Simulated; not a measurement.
C₂H₇GeNSi, SMILES `[SiH3]N=C=[CH][GeH3]`, relaxed with RKS PBE-D4/def2-SVP from a rough embedded geometry. The force threshold is 0.03 eV/Å; the program also tests the step.

The species carries charge 0 and has multiplicity 1.

Start:

```xyz
12

Si   -0.686    1.837    1.311
N     0.934    1.080    1.234
C     1.114    0.097    0.455
C     1.334   -1.015   -0.264
Ge   -0.144   -1.604   -1.399
H    -0.487    3.299    0.872
H    -1.577    1.194    0.377
H    -1.167    1.804    2.660
H     2.271   -1.429   -0.284
H     0.330   -2.809   -2.184
H    -1.335   -1.985   -0.459
H    -0.587   -0.470   -2.319
```

(1) By how much does the energy fall, and how many steps does the optimiser take? (Best estimate.)

(2) Which bonds change most? (An estimate is asked.)

(3) Give the relaxed structure. (Best estimate.)

Answers

(1) The program gave: 0.88 eV, in 29 steps.

(2) The calculation gave: C4–H9 from 1.024 to 1.102 Å; Si1–H8 from 1.433 to 1.500 Å; Si1–H7 from 1.442 to 1.500 Å; N2–C3 from 1.268 to 1.223 Å.

(3) The calculation gave: 
```xyz
12

Si   -0.739    2.089    1.659
N    -0.043    0.503    1.362
C     0.553   -0.115    0.492
C     1.157   -0.854   -0.429
Ge    0.122   -1.872   -1.722
H    -0.550    3.036    0.502
H    -2.202    1.887    1.920
H    -0.076    2.644    2.885
H     2.258   -0.882   -0.460
H     0.469   -3.384   -1.627
H    -1.382   -1.659   -1.415
H     0.433   -1.392   -3.168
```
